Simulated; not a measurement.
Numerical settings for the astatine ion At5+, [Hg]. Calculated with a radial shooting solver on a logarithmic mesh with Libxc functionals: scalar-relativistic Kohn-Sham, LDA (Slater exchange, Perdew-Wang correlation), spin-polarised, spherical densities, point nucleus. The defaults (mesh step 0.008 in ln r, mesh end at 40 bohr or more with all orbitals vanishing there, Anderson mixing 0.5 over 9 steps, residual threshold near 1e-9 with the energy settled to 1e-9 hartree or 1e-11 of itself, here a cap of 63 iterations) give E = -22850.715 hartree and 6s at -69.486 eV in 14 iterations. Run on one thread of a shared host, so times are rough (Arm Neoverse V1): 0.32 s of CPU time, 0.32 s wall, 14 iterations on 2491 mesh points. Changes against that run (0 stands for a change within the tolerance of the run):

setting                     iterations  converged  E (mhartree)  e(6s) (meV)  CPU (s)
mesh step in ln r 0.02              14        yes       +0.0015            0     0.14
mesh step in ln r 0.12               4         no      diverged            -     0.02
mesh step in ln r 0.2                2         no      diverged            -     0.04
mesh end (bohr) 3                   14        yes          +259    +4.21e+03      0.3
mesh end (bohr) 400                 14        yes             0            0     0.33
residual threshold 0.001            11        yes             0      +0.0154     0.28
residual threshold 1e-16            63         no             0            0     0.63
mixing 0.05                         20        yes             0            0     0.41
linear mixing, mixing 0.05          63         no         -60.4         -841      1.4
linear mixing, mixing 0.2           63         no             0     -0.00914      1.2
mixing history 20                   21        yes             0            0     0.41
iteration cap 2                      2         no     +1.06e+04    -3.42e+04     0.07

Settings that end as converged yet miss the energy by more than 1 mhartree: mesh end (bohr) 3 (+0.259 hartree). A mesh that ends early acts as a hard wall.
